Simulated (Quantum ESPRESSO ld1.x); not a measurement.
Results of a calculation; reference values are marked as such.
Ho IV, configuration [Xe] 4f10.

Code: ld1.x of Quantum ESPRESSO 7.5. Model: Dirac Kohn-Sham, LDA (Slater exchange, Perdew-Zunger correlation), spin-unpolarised, spherical densities, point nucleus; open shells are shared between the two j in proportion to 2j + 1; speed of light set to 685.18 atomic units (5 times the physical value, a model run).

Energy parts (eV):
| part | energy |
|---|---|
| total | -328710 |
| kinetic | 329664 |
| electron-nucleus | -780622 |
| Hartree | 129088 |
| exchange-correlation | -6839 |

Orbitals (lengths in bohr, moments of r in powers of bohr; <r^-3> diverges for s and p1/2; r(90%) holds 90 % of the orbital's charge):
1s1/2: occ. 2; eigenvalue (eV) -51918.7; r(90%) 0.0401; <r> 0.02257
2s1/2: occ. 2; eigenvalue (eV) -8386.15; r(90%) 0.147; <r> 0.09583
2p1/2: occ. 2; eigenvalue (eV) -8001.97; r(90%) 0.131; <r> 0.08113
2p3/2: occ. 4; eigenvalue (eV) -7972.52; <r^-3> 10390; r(90%) 0.132; <r> 0.08140
3s1/2: occ. 2; eigenvalue (eV) -1886.88; r(90%) 0.360; <r> 0.2463
3p1/2: occ. 2; eigenvalue (eV) -1713.33; r(90%) 0.352; <r> 0.2360
3p3/2: occ. 4; eigenvalue (eV) -1707.25; <r^-3> 2154; r(90%) 0.353; <r> 0.2365
3d3/2: occ. 4; eigenvalue (eV) -1383.71; <r^-3> 372.3; r(90%) 0.324; <r> 0.2090
3d5/2: occ. 6; eigenvalue (eV) -1382.16; <r^-3> 370.4; r(90%) 0.325; <r> 0.2091
4s1/2: occ. 2; eigenvalue (eV) -389.097; r(90%) 0.795; <r> 0.5541
4p1/2: occ. 2; eigenvalue (eV) -319.880; r(90%) 0.822; <r> 0.5655
4p3/2: occ. 4; eigenvalue (eV) -318.527; <r^-3> 480.3; r(90%) 0.824; <r> 0.5667
4d3/2: occ. 4; eigenvalue (eV) -194.414; <r^-3> 70.38; r(90%) 0.895; <r> 0.5957
4d5/2: occ. 6; eigenvalue (eV) -194.124; <r^-3> 69.98; r(90%) 0.895; <r> 0.5962
4f5/2: occ. 4.28571; eigenvalue (eV) -39.8644; <r^-3> 11.13; r(90%) 1.28; <r> 0.7545
4f7/2: occ. 5.71429; eigenvalue (eV) -39.8188; <r^-3> 11.11; r(90%) 1.28; <r> 0.7549
5s1/2: occ. 2; eigenvalue (eV) -72.4123; r(90%) 1.93; <r> 1.340
5p1/2: occ. 2; eigenvalue (eV) -53.3613; r(90%) 2.17; <r> 1.491
5p3/2: occ. 4; eigenvalue (eV) -53.1755; <r^-3> 66.03; r(90%) 2.18; <r> 1.495
5d3/2: occ. 0; eigenvalue (eV) -25.8133; <r^-3> 5.233; r(90%) 3.09; <r> 2.053
5d5/2: occ. 0; eigenvalue (eV) -25.7921; <r^-3> 5.202; r(90%) 3.09; <r> 2.055
6s1/2: occ. 0; eigenvalue (eV) -21.9530; r(90%) 4.42; <r> 3.116

The highest occupied level is 4f7/2 at -39.819 eV. The density falls to 0.001 e/bohr^3 at r = 3.19 bohr.

Run on one thread of a shared host, so times are rough (Intel(R) Xeon(R) Processor @ 2.60GHz): 0.67 s of CPU time, 1.1 s wall, 26 iterations on 2103 mesh points.
